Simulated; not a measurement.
All-electron atom: Sm II in [Xe] 4f6 6s1 (the NIST ground configuration). Method: scalar-relativistic Kohn-Sham, SCAN, spin-unpolarised, spherical densities, finite nucleus; meta-GGA in the generalised Kohn-Sham scheme; Fermi nuclear charge, rms radius 5.0819 fm; computed with a radial shooting solver on a logarithmic mesh with Libxc functionals.

Unscreened Slater integrals over Kohn-Sham orbitals (eV).

integral     value
F0(4f,4f)   25.735
F2(4f,4f)   11.750
F4(4f,4f)   7.2837
F6(4f,4f)   5.2159
F0(4f,6s)   7.9950
G3(4f,6s)  0.34712
F0(4f,5p)   17.399
F2(4f,5p)   6.2989
G2(4f,5p)   3.6975
G4(4f,5p)   2.7579
F0(4f,5s)   19.562
G3(4f,5s)   4.1274
F0(6s,6s)   6.1883
F0(6s,5p)   7.6819
G1(6s,5p)  0.57924
F0(6s,5s)   7.8006
G0(6s,5s)  0.31143
F0(5p,5p)   14.831
F2(5p,5p)   7.9649
F0(5p,5s)   15.921
G1(5p,5s)   10.608
F0(5s,5s)   17.359

Derived for the open shells (J is the average intra-shell exchange parameter used in DFT+U). 4f: F4/F2 = 0.620, F6/F2 = 0.444, J = (286 F2 + 195 F4 + 250 F6)/6435 = 0.9456 eV.

Time and hardware: the calculation behind this took 0.4 s of wall time on one thread (processor not recorded).
